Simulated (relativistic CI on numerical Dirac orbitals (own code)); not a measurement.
Md⁹¹⁺: sensitivity of the levels to the model

Base calculation: Dirac-Coulomb-Breit CI, orbitals from a KLI potential per configuration, model QED, unscaled Slater integrals.

Configurations in the expansion (outside the closed core 1s2): 2s²2p⁶, 2s²2p⁵3s, 2s²2p⁵3p, 2s²2p⁵3d, 2s2p⁶3s, 2s2p⁶3p, 2s²2p⁵4s, 2s2p⁶3d, 2s²2p⁵4p, 2s²2p⁵4d, 2s²2p⁵4f, 2s²2p⁴3s², 2s²2p⁴3s3p, 2s²2p⁴3s3d, 2s²2p⁴3p², 2s²2p⁴3p3d. Levels of other configurations are missing.

The lowest level and the first level of each name with at least 55 % of one term (blank where a level has no safe partner in the second run):

```
        Level  Base (eV)  Shift (eV)
   2s²2p⁶ ¹S0        0.0         0.0
2s²2p⁵3s ³P°2    15300.2        +0.7
2s²2p⁵3s ¹P°1    15314.1        +0.8
 2s²2p⁵3p ³D3    17317.6        +0.1
 2s²2p⁵3p ¹P1    17319.4        +0.4
 2s²2p⁵3p ³P2    17339.3         0.0
 2s²2p⁵3p ¹S0    17430.6        +1.6
2s²2p⁵3d ³P°0    17555.9            
2s²2p⁵3d ³P°1    17568.9            
2s²2p⁵3d ³F°4    17920.1            
2s²2p⁵3d ³D°3    17947.1            
2s²2p⁵3d ¹P°1    17986.1            
2s²2p⁵3s ³P°0    21575.5        +0.7
2s²2p⁵3s ³P°1    21578.0        +0.1
```

At this charge energies of transitions that change n are usually good to better than 1 %, and those within a shell (Δn = 0) to a few per cent.

**Question.** One thing was changed in a second run, which moved the levels as shown. Which?
A. QED terms removed
B. only the first 3 configurations
C. Breit term removed
D. valence Slater integrals scaled by 0.9

**Answer.** B. Only the first 3 configurations. With fewer configurations the levels that remain lose their mixing partners.

LS names give the leading component of a level, which can be under half, so a name can repeat, a term be missing and a line seem to break the LS rules.

Timing: of two timed runs behind this, the shorter took 0.17 s of wall time and the longer 1.4 s, on one thread (processor not recorded).
